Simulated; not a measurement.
Values are calculated unless marked as measured or tabulated.
Trend from Sc2+ to Lr2+: ionisation energy by Delta-SCF between NIST ground configurations, and size. Code: a radial shooting solver on a logarithmic mesh with Libxc functionals. Model: Dirac Kohn-Sham, PBEsol, spin-unpolarised, spherical densities, finite nucleus; open shells fill j = l - 1/2 first; Fermi nuclear charge, rms radius of each element as measured or else 0.836 A^(1/3) + 0.57 fm.

| species | configuration | IE (eV) | NIST (eV) | kind | outermost | <r> outermost (bohr) |
|---|---|---|---|---|---|---|
| Sc2+ | [Ar] 3d1 | 24.839 | 24.757 | exp. | 3d3/2 | 1.56 |
| Lu2+ | [Xe] 4f14 6s1 | 20.920 | 20.959 | exp. | 6s1/2 | 3.05 |
| Lr2+ | [Rn] 5f14 7s1 | 21.718 | 21.80 | theory | 7s1/2 | 2.98 |

Reference values: NIST Atomic Spectra Database (exp. = measured, semi-emp. = semi-empirical, theory = theoretical value adopted there). Spin polarisation and multiplet splitting are left out, so open shells lie too high by an amount that depends on their filling.

Beside tabulated values, note that spin-unpolarised runs miss the spin-polarisation part of the exchange energy of open shells.

Run times: 6 timed runs behind this took 0.06 to 0.22 s of wall time each (median 0.16 s), on one thread (processor not recorded).
